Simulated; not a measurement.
Results of a calculation; reference values are marked as such.
Polarisability of neutral californium, [Rn] 5f10 7s2, at imaginary frequency. Level of theory: scalar-relativistic Kohn-Sham, LDA (Slater exchange, VWN5 correlation), spin-unpolarised, spherical densities, finite nucleus; Fermi nuclear charge, rms radius 5.84 fm (estimated from 0.836 A^(1/3) + 0.57 fm) (a radial shooting solver on a logarithmic mesh with Libxc functionals). Response by self-consistent Sternheimer equations with the Hartree and adiabatic LDA kernel, the relativistic mass of each level held fixed and spin-orbit coupling left out.

w (hartree),alpha1(iw) (bohr^3)
0.00266,117.5
0.0143,116.4
0.0360,110.7
0.0697,95.79
0.118,72.49
0.186,48.67
0.280,30.73
0.413,19.32
0.605,12.44
0.892,8.116
1.35,5.137
2.12,2.980
3.59,1.479
6.94,0.5548
17.5,0.1221

Static values: alpha1 = 117.6 bohr^3 (17.42 angstrom^3; uncoupled 217.6). C6 = 1687, triple-dipole C9 = 139200 atomic units. One-pole (London) frequency 4 C6 / (3 alpha1^2) = 0.163 hartree, against 0.153 for minus the highest occupied eigenvalue. Recommended static value: 122 bohr^3 (Schwerdtfeger and Nagle, 2023 table).

Beside tabulated values, note that spin-unpolarised runs miss the spin-polarisation part of the exchange energy of open shells.

The calculation behind this needed 1.3 s of wall time on one thread (processor not recorded).
